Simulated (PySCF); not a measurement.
**Vibration and rotation of AtO**

PBE0 constants of AtO, ²Π (doublet), unpaired electrons π ↑ (basis At cc-pVTZ-PP with ECP60, O cc-pVTZ; scalar-relativistic core potentials; PySCF 2.14; masses 209.9871 and 15.9949 u):

```
ωe           : 628.7 cm⁻¹
ωexe         : 3.6 cm⁻¹
Be           : 0.28802 cm⁻¹
αe           : 0.00210 cm⁻¹
De to At + O : 2.18 eV
```

Problem. What force constant and bond length do these constants imply?

Solution. Reduced mass μred = 14.863 u; k = 5.8918×10⁻⁷·μred·ωe² (u, cm⁻¹, mdyn/Å) = 3.46 mdyn/Å; Re = √(16.8576/(μred·Be)) (u, cm⁻¹, Å) = 1.984 Å.

Problem. Estimate the centrifugal constant D from the Kratzer relation and find the Dunham coefficient a1.

Solution. D = 4Be³/ωe² = 2.42e-07 cm⁻¹; a1 = −1 − αeωe/(6Be²) = -3.65.

These are scalar-relativistic numbers at best; spin–orbit coupling would shift them, the dissociation energy most. The state is the lowest determinant that a PBE0 search found; another state may lie lower at other levels.
